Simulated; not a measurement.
Harmonic frequencies (cm⁻¹) at PBE0-D4/def2-TZVP from the program: 138, 241, 255, 642, 685, 739, 945, 975, 1002, 1195, 1290, 1402, 1427, 1840, 2674, 2928, 3046, 3082.

Each molecule was computed in one conformer, which needn't be the lowest.

(1) Which molecule is it?
A. `[SiH3][SiH2]I`
B. `O=CCS`
C. `C1OCS1`
D. `C=C(O)S`

## Answers

(1) B.

Wall times of runs on species here: PBE0-D4/def2-TZVP vibrational analysis (4 runs), 35 s to 2.3 min each. They ran on 2 threads of various Arm Neoverse and Intel Xeon processors. Shared hosts; development build.
